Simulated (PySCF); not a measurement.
# Telling isomers of C$_{8}$H$_{11}$FN$_{2}$ apart by NMR

How the numbers were obtained: σ from GIAO-PBE0/pcSseg-1, geometry: GFN2-xTB, in PySCF 2.14 (no relativistic terms, a single conformation, one averaged value for each set of equivalent atoms, in vacuum).

Shifts are taken against calculated references (same method and geometry level): TMS for 1H (σ = 31.72 ppm), 13C (σ = 186.93 ppm). Splittings of carbon signals by F and P are missing where no couplings were computed. Where no couplings were computed, multiplicities follow the n + 1 count of equivalent neighbours, and m marks all less simple cases (inequivalent or close neighbours, rings, F or P nearby). Shifts are as computed. Against solution values, carbons near 30 ppm lie about +3 ppm off and those near 130 ppm about +5 ppm. Of 1211 compounds with measured shifts, 218 miss one by over three times the rms of a fit or turn the order of signals round; such compounds aren't used in these exercises.

(1) Tabulate the signals of `CC(C)(C)c1cc(F)cnn1`, `CCn1nc(F)cc1C1CC1` and their relative energies.

(2) What is the quickest way to tell CC(C)(C)c1cc(F)cnn1 from CCn1nc(F)cc1C1CC1?

Results:

(1) 
| SMILES | carbon types | δC | δH | E rel. (kcal/mol) |
| --- | --- | --- | --- | --- |
| CC(C)(C)c1cc(F)cnn1 | 3×C 2×CH 3×CH3 | 175.5, 172.7, 145.1, 114.9, 39.6, 32.3 | 9.51 (m, 1H), 7.35 (m, 1H), 1.51 (s, 9H) | 0.0 |
| CCn1nc(F)cc1C1CC1 | 2×C 2×CH 3×CH2 1×CH3 | 172.2, 150.5, 88.5, 47.3, 18.6, 14.5, 10.0 | 5.16 (m, 1H), 4.21 (q, 2H), 1.59 (m, 1H), 1.36 (t, 3H), 1.12 (m, 2H), 0.70 (m, 2H) | 3.7 |

Energies are electronic energies at PBE0/pcSseg-1 on these geometries, without zero-point or thermal terms, each for the one conformer computed, which needn't be the lowest.

(2) Count the carbon signals: 6 against 7. The first has a quaternary sp3 carbon on an aromatic ring (C) at 39.6 ppm, the second an sp3 CH2 bonded to N at 47.3 ppm. Their most deshielded carbons lie at 175.5 and 172.2 ppm. In the proton spectra the most deshielded non-exchanging signals are 9.51 (m, 1H) and 5.16 (m, 1H).

Cost: of two timed runs behind this (PBE0/pcSseg-1 NMR shielding; inputs of 22 atoms), the shorter needed 66 s of wall time and the longer 2.8 min, on one thread of Intel Xeon Platinum 8488C (where recorded). Some hosts were shared, so the times are rough.
